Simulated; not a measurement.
# Nudged elastic band run: C₃H₉BS

Input file:

```yaml
crystal:
  periodic: [false, false, false]
  atoms:
    - { symbol: C, position_ang: [-1.763553, 1.19329, 0.740461] }
    - { symbol: C, position_ang: [-0.393967, 0.741958, 0.172449] }
    - { symbol: B, position_ang: [0.380221, -0.32496, 1.044762] }
    - { symbol: S, position_ang: [1.530885, -1.576204, 0.479308] }
    - { symbol: C, position_ang: [1.614492, -1.433822, -1.369222] }
    - { symbol: H, position_ang: [-2.22094, 1.997837, 0.127895] }
    - { symbol: H, position_ang: [-1.665549, 1.574867, 1.777858] }
    - { symbol: H, position_ang: [-2.486298, 0.350999, 0.77114] }
    - { symbol: H, position_ang: [-0.501323, 0.427214, -0.888387] }
    - { symbol: H, position_ang: [0.289634, 1.628055, 0.132237] }
    - { symbol: H, position_ang: [0.272036, -0.347321, 2.256508] }
    - { symbol: H, position_ang: [2.30227, -2.224012, -1.722145] }
    - { symbol: H, position_ang: [2.010977, -0.446559, -1.670801] }
    - { symbol: H, position_ang: [0.618214, -1.590543, -1.823363] }
basis:
  gaussian: { orbitals: def2-SVP }
hamiltonian:
  xc: blyp
neb:
  order_check: false
  images: 7
  f_tol: 0.05
  max_iterations: 60
  final_atoms:
    - { symbol: C, position_ang: [-1.60712947, 1.0247103, 0.83817691] }
    - { symbol: C, position_ang: [-0.48810914, 0.92515436, -0.22517132] }
    - { symbol: B, position_ang: [0.73303329, -0.02754328, 0.11021612] }
    - { symbol: S, position_ang: [0.38407742, -2.30117667, -0.45297966] }
    - { symbol: C, position_ang: [1.49310701, -0.85837573, -0.98520359] }
    - { symbol: H, position_ang: [-2.37021335, 1.78767502, 0.5761877] }
    - { symbol: H, position_ang: [-1.19525719, 1.29197606, 1.83375945] }
    - { symbol: H, position_ang: [-2.13370515, 0.05428627, 0.95479522] }
    - { symbol: H, position_ang: [-0.92341718, 0.70880882, -1.22631329] }
    - { symbol: H, position_ang: [-0.01001188, 1.93209472, -0.34002057] }
    - { symbol: H, position_ang: [1.17972152, -0.05955627, 1.24454963] }
    - { symbol: H, position_ang: [2.55375878, -1.14330197, -0.87503922] }
    - { symbol: H, position_ang: [1.12620724, -2.6871927, 0.6237755] }
    - { symbol: H, position_ang: [1.24503711, -0.67675992, -2.04803288] }
  initial_path:
    images:
      - { positions_ang: [[-1.763553, 1.19329, 0.740461], [-0.393967, 0.741958, 0.172449], [0.380221, -0.32496, 1.044762], [1.530885, -1.576204, 0.479308], [1.614492, -1.433822, -1.369222], [-2.22094, 1.997837, 0.127895], [-1.665549, 1.574867, 1.777858], [-2.486298, 0.350999, 0.77114], [-0.501323, 0.427214, -0.888387], [0.289634, 1.628055, 0.132237], [0.272036, -0.347321, 2.256508], [2.30227, -2.224012, -1.722145], [2.010977, -0.446559, -1.670801], [0.618214, -1.590543, -1.823363]] }
      - { positions_ang: [[-1.76548017, 1.09826861, 0.73378482], [-0.40410099, 0.85661151, 0.17615764], [0.44146826, -0.2051172, 0.95389825], [1.30828288, -1.59243776, 0.39968965], [1.60510427, -1.43031919, -1.36322919], [-2.30317078, 1.90669991, 0.1832034], [-1.7014296, 1.39316105, 1.78778743], [-2.39156319, 0.23366537, 0.65649352], [-0.48395092, 0.62830831, -0.88643318], [0.18062661, 1.77529576, 0.24240133], [0.58981346, -0.13083492, 2.04157716], [2.15424399, -2.26216669, -1.74926637], [2.03110166, -0.93516363, -1.2803646], [0.72615352, -1.36517212, -1.86699986]] }
      - { positions_ang: [[-1.76740733, 1.00324723, 0.72710864], [-0.41423497, 0.97126502, 0.17986628], [0.50271552, -0.0852744, 0.86303451], [1.08568075, -1.60867152, 0.32007131], [1.59571653, -1.42681638, -1.35723637], [-2.38540156, 1.81556282, 0.23851179], [-1.7373102, 1.21145509, 1.79771686], [-2.29682839, 0.11633174, 0.54184703], [-0.46657883, 0.82940262, -0.88447936], [0.07161923, 1.92253652, 0.35256566], [0.90759091, 0.08565115, 1.82664631], [2.00621799, -2.30032137, -1.77638774], [2.05122631, -1.42376826, -0.88992819], [0.83409304, -1.13980125, -1.91063673]] }
      - { positions_ang: [[-1.7693345, 0.90822584, 0.72043247], [-0.42436896, 1.08591852, 0.18357492], [0.56396278, 0.0345684, 0.77217076], [0.86307863, -1.62490527, 0.24045296], [1.5863288, -1.42331357, -1.35124356], [-2.46763234, 1.72442573, 0.29382019], [-1.7731908, 1.02974914, 1.80764629], [-2.20209358, -0.00100189, 0.42720055], [-0.44920675, 1.03049693, -0.88252554], [-0.03738816, 2.06977728, 0.46272999], [1.22536837, 0.30213723, 1.61171547], [1.85819198, -2.33847606, -1.80350912], [2.07135097, -1.91237289, -0.49949179], [0.94203256, -0.91443037, -1.95427359]] }
      - { positions_ang: [[-1.77126167, 0.81320445, 0.71375629], [-0.43450294, 1.20057203, 0.18728356], [0.62521004, 0.1544112, 0.68130701], [0.64047651, -1.64113903, 0.16083462], [1.57694107, -1.41981076, -1.34525075], [-2.54986312, 1.63328864, 0.34912858], [-1.8090714, 0.84804318, 1.81757572], [-2.10735877, -0.11833552, 0.31255406], [-0.43183467, 1.23159124, -0.88057171], [-0.14639555, 2.21701804, 0.57289432], [1.54314582, 0.5186233, 1.39678462], [1.71016598, -2.37663075, -1.83063049], [2.09147563, -2.40097752, -0.10905538], [1.04997208, -0.6890595, -1.99791046]] }
      - { positions_ang: [[-1.73022862, 0.86608091, 0.74486144], [-0.44790449, 1.13171761, 0.08416984], [0.65216585, 0.10892258, 0.53853429], [0.57637673, -1.80614844, 0.00738105], [1.55598255, -1.279452, -1.25523896], [-2.50495068, 1.67188524, 0.40589336], [-1.65561785, 0.9590264, 1.82162165], [-2.11394537, -0.07518007, 0.47311435], [-0.55473029, 1.10089564, -0.96700711], [-0.11229963, 2.14578721, 0.3446656], [1.45228975, 0.37407841, 1.35872587], [1.92106418, -2.06829855, -1.59173267], [1.85015853, -2.47253132, 0.07415234], [1.09873833, -0.6859846, -2.01044106]] }
      - { positions_ang: [[-1.68919557, 0.91895738, 0.7759666], [-0.46130604, 1.06286319, -0.01894388], [0.67912166, 0.06343396, 0.39576157], [0.51227696, -1.97115785, -0.14607252], [1.53502404, -1.13909325, -1.16522717], [-2.46003824, 1.71048183, 0.46265814], [-1.5021643, 1.07000962, 1.82566759], [-2.12053196, -0.03202463, 0.63367464], [-0.67762592, 0.97020003, -1.0534425], [-0.07820371, 2.07455638, 0.11643687], [1.36143367, 0.22953351, 1.32066713], [2.13196238, -1.75996636, -1.35283486], [1.60884143, -2.54408511, 0.25736006], [1.14750459, -0.68290971, -2.02297167]] }
      - { positions_ang: [[-1.64816252, 0.97183384, 0.80707175], [-0.47470759, 0.99400877, -0.1220576], [0.70607748, 0.01794534, 0.25298884], [0.44817719, -2.13616726, -0.29952609], [1.51406552, -0.99873449, -1.07521538], [-2.41512579, 1.74907843, 0.51942292], [-1.34871074, 1.18099284, 1.82971352], [-2.12711856, 0.01113082, 0.79423493], [-0.80052155, 0.83950443, -1.1398779], [-0.0441078, 2.00332555, -0.11179185], [1.27057759, 0.08498862, 1.28260838], [2.34286058, -1.45163417, -1.11393704], [1.36752433, -2.6156389, 0.44056778], [1.19627085, -0.67983481, -2.03550227]] }
      - { positions_ang: [[-1.60712947, 1.0247103, 0.83817691], [-0.48810914, 0.92515436, -0.22517132], [0.73303329, -0.02754328, 0.11021612], [0.38407742, -2.30117667, -0.45297966], [1.49310701, -0.85837573, -0.98520359], [-2.37021335, 1.78767502, 0.5761877], [-1.19525719, 1.29197606, 1.83375945], [-2.13370515, 0.05428627, 0.95479522], [-0.92341718, 0.70880882, -1.22631329], [-0.01001188, 1.93209472, -0.34002057], [1.17972152, -0.05955627, 1.24454963], [2.55375878, -1.14330197, -0.87503922], [1.12620724, -2.6871927, 0.6237755], [1.24503711, -0.67675992, -2.04803288]] }
```

Run as:

```bash
$ dft run input.yaml --threads 2 --pin off --max-ram 3072MiB --backend cpu --events-out ev --progress --plain --runs-dir out
```

Output, in part (warnings, iteration lines):

```
NEB end point (image 0): max|allowed force component| = 1.675e-2 eV/Å (the criterion of neb.relax_end_points is 1.000e-2)
NEB end point (image 8): max|allowed force component| = 1.791e-2 eV/Å (the criterion of neb.relax_end_points is 1.000e-2)
NEB iter   1: max|band force component| = 4.826e1 eV/Å  barrier→ = 13.7714 eV  barrier← = 12.9447 eV  Δτ_max = 0.2000 Å  (321 SCF iters)
NEB iter   2: max|band force component| = 1.921e1 eV/Å  barrier→ = 5.1773 eV  barrier← = 4.3505 eV  Δτ_max = 0.2000 Å  (241 SCF iters)
NEB iter   3: max|band force component| = 9.609e0 eV/Å  barrier→ = 3.8773 eV  barrier← = 3.0505 eV  Δτ_max = 0.2000 Å  (229 SCF iters)
NEB iter   4: max|band force component| = 4.266e0 eV/Å  barrier→ = 3.4969 eV  barrier← = 2.6701 eV  Δτ_max = 0.2000 Å  (223 SCF iters)
NEB iter   5: max|band force component| = 3.308e0 eV/Å  barrier→ = 3.8835 eV  barrier← = 3.0567 eV  Δτ_max = 0.2000 Å  (216 SCF iters)
NEB iter   6: max|band force component| = 2.118e0 eV/Å  barrier→ = 4.1145 eV  barrier← = 3.2878 eV  Δτ_max = 0.1993 Å  (206 SCF iters)
NEB iter   7: max|band force component| = 9.017e-1 eV/Å  barrier→ = 4.0862 eV  barrier← = 3.2594 eV  Δτ_max = 0.1121 Å  (206 SCF iters)
NEB iter   8: max|band force component| = 9.196e-1 eV/Å  barrier→ = 4.1587 eV  barrier← = 3.3319 eV  CI = image 5  Δτ_max = 0.1998 Å  (212 SCF iters)
NEB iter   9: max|band force component| = 9.553e-1 eV/Å  barrier→ = 4.1409 eV  barrier← = 3.3141 eV  CI = image 5  Δτ_max = 0.1002 Å  (215 SCF iters)
NEB iter  10: max|band force component| = 7.273e-1 eV/Å  barrier→ = 4.0343 eV  barrier← = 3.2075 eV  CI = image 5  Δτ_max = 0.0989 Å  (204 SCF iters)
NEB iter  11: max|band force component| = 7.083e-1 eV/Å  barrier→ = 3.9140 eV  barrier← = 3.0872 eV  CI = image 5  Δτ_max = 0.0993 Å  (212 SCF iters)
NEB iter  12: max|band force component| = 5.701e-1 eV/Å  barrier→ = 3.7970 eV  barrier← = 2.9703 eV  CI = image 5  Δτ_max = 0.2000 Å  (212 SCF iters)
NEB iter  13: max|band force component| = 6.469e-1 eV/Å  barrier→ = 3.6834 eV  barrier← = 2.8566 eV  CI = image 5  Δτ_max = 0.0994 Å  (211 SCF iters)
NEB iter  14: max|band force component| = 4.605e-1 eV/Å  barrier→ = 3.6504 eV  barrier← = 2.8236 eV  CI = image 5  Δτ_max = 0.0990 Å  (209 SCF iters)
NEB iter  15: max|band force component| = 6.690e-1 eV/Å  barrier→ = 3.6121 eV  barrier← = 2.7853 eV  CI = image 5  Δτ_max = 0.0495 Å  (212 SCF iters)
NEB iter  16: max|band force component| = 3.013e-1 eV/Å  barrier→ = 3.5916 eV  barrier← = 2.7648 eV  CI = image 5  Δτ_max = 0.0995 Å  (212 SCF iters)
NEB iter  17: max|band force component| = 2.856e-1 eV/Å  barrier→ = 3.5555 eV  barrier← = 2.7287 eV  CI = image 5  Δτ_max = 0.1987 Å  (208 SCF iters)
NEB iter  18: max|band force component| = 4.777e-1 eV/Å  barrier→ = 3.4798 eV  barrier← = 2.6530 eV  CI = image 5  Δτ_max = 0.1986 Å  (202 SCF iters)
NEB iter  19: max|band force component| = 1.199e0 eV/Å  barrier→ = 3.2682 eV  barrier← = 2.4414 eV  CI = image 5  Δτ_max = 0.0996 Å  (209 SCF iters)
NEB iter  20: max|band force component| = 1.711e0 eV/Å  barrier→ = 3.0466 eV  barrier← = 2.2199 eV  CI = image 5  Δτ_max = 0.2000 Å  (207 SCF iters)
NEB iter  21: max|band force component| = 2.325e0 eV/Å  barrier→ = 2.6480 eV  barrier← = 1.8212 eV  CI = image 5  Δτ_max = 0.0990 Å  (210 SCF iters)
NEB iter  22: max|band force component| = 1.572e0 eV/Å  barrier→ = 2.4613 eV  barrier← = 1.6345 eV  CI = image 5  Δτ_max = 0.2000 Å  (211 SCF iters)
NEB iter  23: max|band force component| = 1.213e0 eV/Å  barrier→ = 2.1750 eV  barrier← = 1.3482 eV  CI = image 5  Δτ_max = 0.1783 Å  (210 SCF iters)
NEB iter  24: max|band force component| = 8.157e-1 eV/Å  barrier→ = 1.9706 eV  barrier← = 1.1438 eV  CI = image 5  Δτ_max = 0.1813 Å  (207 SCF iters)
NEB iter  25: max|band force component| = 1.344e0 eV/Å  barrier→ = 1.8969 eV  barrier← = 1.0701 eV  CI = image 5  Δτ_max = 0.0891 Å  (211 SCF iters)
NEB iter  26: max|band force component| = 1.934e0 eV/Å  barrier→ = 1.8752 eV  barrier← = 1.0484 eV  CI = image 6  Δτ_max = 0.1826 Å  (211 SCF iters)
NEB iter  27: max|band force component| = 2.434e0 eV/Å  barrier→ = 1.9271 eV  barrier← = 1.1003 eV  CI = image 6  Δτ_max = 0.2000 Å  (211 SCF iters)
NEB iter  28: max|band force component| = 9.661e-1 eV/Å  barrier→ = 2.0847 eV  barrier← = 1.2580 eV  CI = image 5  Δτ_max = 0.2000 Å  (212 SCF iters)
NEB iter  29: max|band force component| = 2.481e0 eV/Å  barrier→ = 1.9225 eV  barrier← = 1.0957 eV  CI = image 6  Δτ_max = 0.1993 Å  (210 SCF iters)
NEB iter  30: max|band force component| = 1.907e0 eV/Å  barrier→ = 2.1028 eV  barrier← = 1.2760 eV  CI = image 5  Δτ_max = 0.2000 Å  (214 SCF iters)
NEB iter  31: max|band force component| = 2.815e0 eV/Å  barrier→ = 1.8880 eV  barrier← = 1.0612 eV  CI = image 6  Δτ_max = 0.2000 Å  (213 SCF iters)
NEB iter  32: max|band force component| = 1.799e0 eV/Å  barrier→ = 2.0559 eV  barrier← = 1.2291 eV  CI = image 5  Δτ_max = 0.2000 Å  (214 SCF iters)
NEB iter  33: max|band force component| = 2.023e0 eV/Å  barrier→ = 1.8821 eV  barrier← = 1.0554 eV  CI = image 5  Δτ_max = 0.1989 Å  (206 SCF iters)
NEB iter  34: max|band force component| = 1.315e0 eV/Å  barrier→ = 1.6479 eV  barrier← = 0.8211 eV  CI = image 5  Δτ_max = 0.2000 Å  (203 SCF iters)
NEB iter  35: max|band force component| = 3.097e0 eV/Å  barrier→ = 1.7631 eV  barrier← = 0.9363 eV  CI = image 6  Δτ_max = 0.1005 Å  (211 SCF iters)
NEB iter  36: max|band force component| = 3.092e0 eV/Å  barrier→ = 1.6417 eV  barrier← = 0.8149 eV  CI = image 6  Δτ_max = 0.2000 Å  (209 SCF iters)
NEB iter  37: max|band force component| = 1.517e0 eV/Å  barrier→ = 1.9095 eV  barrier← = 1.0827 eV  CI = image 5  Δτ_max = 0.2000 Å  (207 SCF iters)
NEB iter  38: max|band force component| = 3.025e0 eV/Å  barrier→ = 1.5487 eV  barrier← = 0.7219 eV  CI = image 6  Δτ_max = 0.2000 Å  (216 SCF iters)
NEB iter  39: max|band force component| = 1.128e0 eV/Å  barrier→ = 1.8666 eV  barrier← = 1.0398 eV  CI = image 5  Δτ_max = 0.2000 Å  (213 SCF iters)
NEB iter  40: max|band force component| = 7.896e-1 eV/Å  barrier→ = 1.5078 eV  barrier← = 0.6810 eV  CI = image 5  Δτ_max = 0.2000 Å  (214 SCF iters)
NEB iter  41: max|band force component| = 6.386e-1 eV/Å  barrier→ = 1.4754 eV  barrier← = 0.6486 eV  CI = image 5  Δτ_max = 0.2000 Å  (205 SCF iters)
NEB iter  42: max|band force component| = 6.943e-1 eV/Å  barrier→ = 1.3536 eV  barrier← = 0.5268 eV  CI = image 5  Δτ_max = 0.1012 Å  (210 SCF iters)
NEB iter  43: max|band force component| = 3.264e0 eV/Å  barrier→ = 1.3340 eV  barrier← = 0.5072 eV  CI = image 7  Δτ_max = 0.2000 Å  (208 SCF iters)
NEB iter  44: max|band force component| = 1.219e0 eV/Å  barrier→ = 1.4933 eV  barrier← = 0.6665 eV  CI = image 5  Δτ_max = 0.2000 Å  (211 SCF iters)
NEB iter  45: max|band force component| = 2.961e0 eV/Å  barrier→ = 1.4408 eV  barrier← = 0.6140 eV  CI = image 7  Δτ_max = 0.2000 Å  (206 SCF iters)
NEB iter  46: max|band force component| = 1.387e0 eV/Å  barrier→ = 1.7267 eV  barrier← = 0.8999 eV  CI = image 5  Δτ_max = 0.2000 Å  (220 SCF iters)
NEB iter  47: max|band force component| = 1.102e0 eV/Å  barrier→ = 1.6837 eV  barrier← = 0.8569 eV  CI = image 5  Δτ_max = 0.2000 Å  (212 SCF iters)
NEB iter  48: max|band force component| = 1.494e0 eV/Å  barrier→ = 1.7346 eV  barrier← = 0.9078 eV  CI = image 5  Δτ_max = 0.2000 Å  (212 SCF iters)
NEB iter  49: max|band force component| = 1.671e0 eV/Å  barrier→ = 1.6923 eV  barrier← = 0.8655 eV  CI = image 5  Δτ_max = 0.2000 Å  (203 SCF iters)
NEB iter  50: max|band force component| = 2.633e0 eV/Å  barrier→ = 1.5077 eV  barrier← = 0.6810 eV  CI = image 7  Δτ_max = 0.2000 Å  (202 SCF iters)
NEB iter  51: max|band force component| = 1.817e0 eV/Å  barrier→ = 1.8459 eV  barrier← = 1.0192 eV  CI = image 5  Δτ_max = 0.2000 Å  (208 SCF iters)
NEB iter  52: max|band force component| = 1.910e0 eV/Å  barrier→ = 1.6457 eV  barrier← = 0.8189 eV  CI = image 5  Δτ_max = 0.1997 Å  (214 SCF iters)
NEB iter  53: max|band force component| = 2.233e0 eV/Å  barrier→ = 1.5547 eV  barrier← = 0.7279 eV  CI = image 7  Δτ_max = 0.2000 Å  (208 SCF iters)
NEB iter  54: max|band force component| = 2.177e0 eV/Å  barrier→ = 1.8494 eV  barrier← = 1.0226 eV  CI = image 5  Δτ_max = 0.2000 Å  (209 SCF iters)
NEB iter  55: max|band force component| = 2.287e0 eV/Å  barrier→ = 1.7985 eV  barrier← = 0.9717 eV  CI = image 7  Δτ_max = 0.2000 Å  (207 SCF iters)
NEB iter  56: max|band force component| = 2.373e0 eV/Å  barrier→ = 2.0271 eV  barrier← = 1.2003 eV  CI = image 5  Δτ_max = 0.1997 Å  (215 SCF iters)
NEB iter  57: max|band force component| = 2.562e0 eV/Å  barrier→ = 2.2514 eV  barrier← = 1.4246 eV  CI = image 7  Δτ_max = 0.1985 Å  (207 SCF iters)
NEB iter  58: max|band force component| = 2.685e0 eV/Å  barrier→ = 2.2090 eV  barrier← = 1.3822 eV  CI = image 7  Δτ_max = 0.1987 Å  (220 SCF iters)
NEB iter  59: max|band force component| = 2.451e0 eV/Å  barrier→ = 2.5244 eV  barrier← = 1.6976 eV  CI = image 5  Δτ_max = 0.2000 Å  (205 SCF iters)
NEB iter  60: max|band force component| = 3.222e0 eV/Å  barrier→ = 2.5858 eV  barrier← = 1.7590 eV  CI = image 7  Δτ_max = 0.2000 Å  (230 SCF iters)
Error: NEB band did not converge after 60 iterations: max|band force component| = 3.22e0 eV/Å (threshold 5.0e-2); raise `neb.max_iterations` in a new run, which can start from the last band evaluated (`neb.initial_path`, with `crystal.atoms` and `neb.final_atoms` set to its first and last images), …
```

The run ended unconverged. The band didn't meet its force threshold, so its energies are provisional: the largest band force was still 3.22 eV/Å, and over the last iterations the top moved between 2.21 and 2.59 eV. Neighbouring images lie up to 5.4 Å apart, so the band is torn or far too coarse. The orbitals stay closed-shell, which can raise the energy where a bond breaks towards radicals; this wasn't checked here.

Final band (atoms are numbered from 1 in the order of the input):

| image | path coordinate (Å) | energy (eV) | C5–H13 (Å) | B3–C5 (Å) | S4–H13 (Å) |
| --- | --- | --- | --- | --- | --- |
| 0 | 0.00 | 0.00 | 1.11 | 2.93 | 2.48 |
| 1 | 5.42 | 0.14 | 1.10 | 3.00 | 2.49 |
| 2 | 10.85 | 0.98 | 1.15 | 2.79 | 2.63 |
| 3 | 15.90 | 1.02 | 1.08 | 2.81 | 2.30 |
| 4 | 20.57 | 0.01 | 1.11 | 2.90 | 2.47 |
| 5 | 25.23 | 2.28 | 1.94 | 1.64 | 3.66 |
| 6 | 28.71 | 1.25 | 3.87 | 1.55 | 4.59 |
| 7 | 32.18 | 2.59 | 2.34 | 1.58 | 1.75 |
| 8 | 35.10 | 0.83 | 2.46 | 1.57 | 1.36 |

Run time: 8.1 min on 2 threads of Intel(R) Xeon(R) 6975P-C (Granite Rapids), with other jobs on the host, peak memory 0.17 GiB.
